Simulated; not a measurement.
Gas-phase electronic energies from the program, PBE0-D4/def2-TZVP geometries. CCSD(T)/CBS adds triple-zeta CCSD(T) − MP2 to the extrapolated MP2 energy (def2 sets, frozen cores). Functionals use def2-TZVPP. B3LYP here is the variant with VWN-RPA as its local correlation; programs differ in this. For Ge outer-core shells are correlated without core-valence functions, which leaves a few kJ/mol of doubt a bond. Scalar relativity is left out up to krypton. One conformer a species, not always the lowest.

Consider the isomerisation: `C[O][GeH2][C]#N` → `N=C1[CH2][GeH2][O]1`.

```csv
level,ΔE (kJ/mol),difference from CCSD(T)/CBS
PBE-D4,-39.2,-40.1
r2SCAN-D4,-28.2,-29.1
PBE0-D4,-35.9,-36.8
B3LYP-D4,-4.7,-5.6
ωB97X-V,-12.8,-13.7
ωB97M-V,-9.7,-10.6
B2PLYP,7.4,6.5
PBE,-36.5,-37.4
r2SCAN,-27.8,-28.7
PBE0,-33.8,-34.7
B3LYP,-0.2,-1.1
HF/def2-TZVPP,41.9,41.0
MP2/def2-TZVPP,9.7,8.8
SCS-MP2/def2-TZVPP,24.3,23.4
CCSD/def2-TZVPP,14.5,13.6
CCSD(T)/def2-TZVPP,9.1,8.2
HF/def2-QZVPP,41.8,40.9
MP2/def2-QZVPP,4.9,4.0
SCS-MP2/def2-QZVPP,20.0,19.1
HF/CBS(def2),41.8,40.9
MP2/CBS(def2),1.4,0.5
CCSD/CBS(def2),6.3,5.4
CCSD(T)/CBS,0.9,0
```

Largest T1 diagnostic among the species: 0.014.

The D4 term adds −4.5 kJ/mol with B3LYP and −2.1 kJ/mol with PBE0; it sums over pairs of atoms, weighted by their polarisabilities, and B3LYP, whose exchange is more repulsive, gets the larger term. In def2-TZVPP, CCSD(T) changes the Hartree–Fock value by −32.8 kJ/mol (the triples alone add −5.4 kJ/mol) and MP2 changes it by −32.2 kJ/mol.

CCSD(T)/CBS has its own doubt, a few kJ/mol and more with outer-core shells, so smaller differences from it don't rank the levels.

Wall-clock times of runs on species here (10 atoms): PBE-D4/def2-TZVPP single point (2 runs), 2.2 to 2.8 s each; r2SCAN-D4/def2-TZVPP single point (2 runs), 3.5 to 5.5 s each; B97M-V/def2-TZVPP single point, 6 s; wB97M-V/def2-TZVPP single point (2 runs), 8.5 to 13 s each; PBE0-D4/def2-TZVP relaxation (2 runs), 18 to 31 s each; CCSD(T)/def2-TZVPP single point (2 runs), 1.9 to 3.5 min each. They ran on 4 threads of Arm Neoverse V1 (where recorded). Some hosts were shared, so the times are rough. The program was a development build.
